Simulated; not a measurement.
Reactions of GeH₈SSi₂, SMILES `S[SiH2][SiH2][GeH3]`.

Computed with an electronic-structure code on PBE0-D4/def2-TZVP structures; ΔE is electronic, products minus reactants. CBS: MP2 limit from def2 TZ/QZ plus the TZ coupled-cluster correction, frozen cores. This one scheme is used for every species, atoms too. DFT in def2-TZVPP. No spin–orbit coupling; open shells (•) take unrestricted orbitals. Spin–orbit coupling would lower the free atoms: a little for S, Si; clearly for Ge. Bonds to Ge are less sure, by a few kJ/mol each and by 10 to 20 or more in all where they break to atoms, as the def2 sets lack core-valence functions. Scalar relativity is left out up to krypton. One conformer a species, not always the lowest.

```json
{"reaction": "`S[SiH2][SiH2][GeH3]` + HCl → `Cl[SiH2][SiH2][GeH3]` + H₂S", "ωB97X-V (kJ/mol)": "-37", "CCSD(T)/CBS(def2) (kJ/mol)": "-34"}
{"reaction": "`S[SiH2][SiH2][GeH3]` → Ge• + 8 H• + S• + 2 Si•", "ωB97X-V (kJ/mol)": "3415", "CCSD(T)/CBS(def2) (kJ/mol)": "3388"}
{"reaction": "`S[SiH2][SiH2][GeH3]` + `[SiH3][SiH3]` → `[SiH3][SiH2][SiH2][SiH2][GeH3]` + H₂S", "ωB97X-V (kJ/mol)": "39", "CCSD(T)/CBS(def2) (kJ/mol)": "39"}
{"reaction": "`S[SiH2][SiH2][GeH3]` → `[SiH3][SiH2][S][GeH3]`", "ωB97X-V (kJ/mol)": "-27", "CCSD(T)/CBS(def2) (kJ/mol)": "-26"}
{"reaction": "`S[SiH2][SiH2][GeH3]` + `C=CN(C)C` → `CN(C)[SiH2]S` + `C=C[SiH2][GeH3]`", "ωB97X-V (kJ/mol)": "-64", "CCSD(T)/CBS(def2) (kJ/mol)": "-72"}
{"reaction": "`S[SiH2][SiH2][GeH3]` + NH₃ → `N[SiH2][GeH3]` + `[SiH3]S`", "ωB97X-V (kJ/mol)": "-29", "CCSD(T)/CBS(def2) (kJ/mol)": "-25"}
{"reaction": "`S[SiH2][SiH2][GeH3]` → `[SiH3][GeH3]` + `[SiH]S`", "ωB97X-V (kJ/mol)": "181", "CCSD(T)/CBS(def2) (kJ/mol)": "172"}
{"reaction": "`S[SiH2][SiH2][GeH3]` + `C=C` → `C=C[SiH2][SiH2]S` + GeH₄", "ωB97X-V (kJ/mol)": "20", "CCSD(T)/CBS(def2) (kJ/mol)": "24"}
{"reaction": "`S[SiH2][SiH2][GeH3]` + `CNC` → `CN(C)[SiH2]S` + `[SiH3][GeH3]`", "ωB97X-V (kJ/mol)": "-52", "CCSD(T)/CBS(def2) (kJ/mol)": "-53"}
{"reaction": "`S[SiH2][SiH2][GeH3]` → `S[SiH2][GeH3]` + `[SiH2]`", "ωB97X-V (kJ/mol)": "255", "CCSD(T)/CBS(def2) (kJ/mol)": "246"}
```

Largest T1 diagnostic: 0.016, for `[SiH]S`.

Wall times of runs on species here (2 to 17 atoms): PBE0-D4/def2-TZVPP single point (21 runs), 0.2 to 8.5 s each on 2 to 4 threads, plus one NVIDIA H100 GPU for one of the runs; wB97X-V/def2-TZVPP single point (21 runs), 0.45 to 21 s each on 2 to 4 threads, plus one NVIDIA H100 GPU for one of the runs; PBE0-D4/def2-TZVP relaxation (21 runs), 0.6 to 76 s each on 2 to 4 threads, plus one NVIDIA H100 GPU for one of the runs; PBE0-D4/def2-TZVP vibrational analysis (14 runs), 0.9 s to 4.4 min each on 2 to 4 threads. They ran on various AMD EPYC and Arm Neoverse processors (where recorded). Some hosts and some GPUs were shared, so the times are rough. The program was a development build.
